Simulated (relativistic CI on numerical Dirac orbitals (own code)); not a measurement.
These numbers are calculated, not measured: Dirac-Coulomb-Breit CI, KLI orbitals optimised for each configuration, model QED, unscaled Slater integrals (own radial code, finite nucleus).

The strongest absorption lines from the ground level of an ion, among the configurations computed and to levels below about 4670 eV (vacuum wavelength in nm, gf): 0.77945 (0.0025), 0.78195 (0.0025), 1.1049 (1.6), 1.1234 (0.011), 1.1276 (1.8), 1.1575 (0.014), 1.1860 (0.0021), 1.1923 (0.43).

Question: Which ion is it?
A. Og⁹⁴⁺
B. Rg⁸⁹⁺
C. Rg⁸⁷⁺
D. Bk⁷³⁺

Answer: C. Rg⁸⁷⁺ has 24 electrons and the ground level 3s2.3p6.3d6 3F_4; the strongest line goes to 3s2.3p5.3d7 3F°_4. The pattern of lines fixes the number of electrons, and along that sequence the line energies rise steadily with the charge (about as its square where n changes within one kind of shell, about linearly where n is kept but much faster in heavy ions where fine structure, which grows about as Z⁴, sets the gap, and irregularly where shells cross), which fixes Z. Configurations outside the model, such as inner-shell arrays, can give stronger lines. At this charge energies of transitions that change n are usually good to better than 1 %, and those within a shell (Δn = 0) to a few per cent.

LS names give the leading component of a level, which can be under half, so a name can repeat, a term be missing and a line seem to break the LS rules.

Timing: the run behind this took 2.2 s (wall time) on one thread (processor not recorded).
